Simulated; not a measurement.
Results of a calculation; reference values are marked as such.
All-electron atom: Hs2+ in [Hg] 5f14 6p5 6d5 7s1 6f1 (not the ground configuration).

Level of theory: Dirac Kohn-Sham, PBE, spin-unpolarised, spherical densities, finite nucleus; open shells are shared between the two j in proportion to 2j + 1; Fermi nuclear charge, rms radius 5.97 fm (estimated from 0.836 A^(1/3) + 0.57 fm) (a radial shooting solver on a logarithmic mesh with Libxc functionals).

Energy parts (hartree):
total: -42857.6445
kinetic: 58839.5313
electron-nucleus: -116419.4302
Hartree: 15373.8864
exchange-correlation: -651.6320

Orbitals (lengths in bohr, moments of r in powers of bohr; <r^-3> diverges for s and p1/2):
orbital      occ.  eigenvalue (hartree)  <r^-3>      <r^2>   <1/r>  small-component weight
1s1/2           2             -6376.110       -  0.0001601   169.8                1.88e-01
2s1/2           2             -1273.414       -   0.002289   44.91                4.59e-02
2p1/2           2             -1238.551       -   0.001497   45.29                4.64e-02
2p3/2           4             -913.9779   64350   0.002647   27.52                3.59e-02
3s1/2           2             -338.1689       -    0.01503   15.89                1.61e-02
3p1/2           2             -321.3117       -    0.01319   15.89                1.61e-02
3p3/2           4             -243.5050   17180    0.01917   11.16                1.30e-02
3d3/2           4             -217.0516    3105    0.01409   11.06                1.29e-02
3d5/2           6             -203.1498    2133    0.01562   10.30                1.22e-02
4s1/2           2             -95.08850       -    0.06781   6.783                6.19e-03
4p1/2           2             -86.95029       -    0.06607   6.698                6.11e-03
4p3/2           4             -65.11846    4945    0.09053   5.086                4.91e-03
4d3/2           4             -52.40056   867.8    0.08657   4.917                4.69e-03
4d5/2           6             -48.73960   575.7    0.09368   4.648                4.43e-03
4f5/2           6             -32.01053   154.5    0.08149   4.427                4.08e-03
4f7/2           8             -30.95071   140.9    0.08465   4.326                3.97e-03
5s1/2           2             -24.33236       -     0.2669   3.118                2.28e-03
5p1/2           2             -20.78142       -     0.2790   3.013                2.17e-03
5p3/2           4             -14.73377    1361     0.3807   2.387                1.69e-03
5d3/2           4              -9.55154   212.1     0.4391   2.178                1.46e-03
5d5/2           6              -8.67801   137.6     0.4770   2.067                1.36e-03
6s1/2           2              -4.84389       -      1.166   1.354                6.31e-04
6p1/2     1.66667              -3.63906       -      1.361   1.241                5.42e-04
5f5/2           6              -2.69669   25.26     0.7280   1.656                9.19e-04
5f7/2           8              -2.53015   22.54     0.7655   1.612                8.80e-04
6p3/2     3.33333              -2.48246   244.3      1.993  0.9778                3.72e-04
6d3/2           2              -1.12404   23.92      3.428  0.7380                2.14e-04
7s1/2           1              -1.03090       -      6.339  0.5388                1.21e-04
6d5/2           3              -1.02846   14.84      3.829  0.6944                1.91e-04
7p1/2           0              -0.74901       -      8.539  0.4614                8.99e-05
7p3/2           0              -0.58732   34.91      12.42  0.3767                6.34e-05
7d3/2           0              -0.32528   2.834      26.45  0.2570                3.12e-05
7d5/2           0              -0.31361   1.872      28.45  0.2478                2.94e-05
6f5/2    0.428571              -0.24135  0.2831      26.69  0.2535                2.19e-05
6f7/2    0.571429              -0.23957  0.2598      27.33  0.2496                2.13e-05

The highest occupied level is 6f7/2 at -6.519 eV. The configuration is held as typed, so some empty levels lie below it. The electron density at the nucleus is 2.46e+07 e/bohr^3. Summed over all electrons, <r^2> = 83.71 bohr^2, which gives a Langevin (diamagnetic) susceptibility term of -66.3 x 10^-6 cm^3/mol. The density falls to 0.001 e/bohr^3 at r = 4.52 bohr.

The calculation behind this took 0.33 s (wall time) on one thread (processor not recorded).
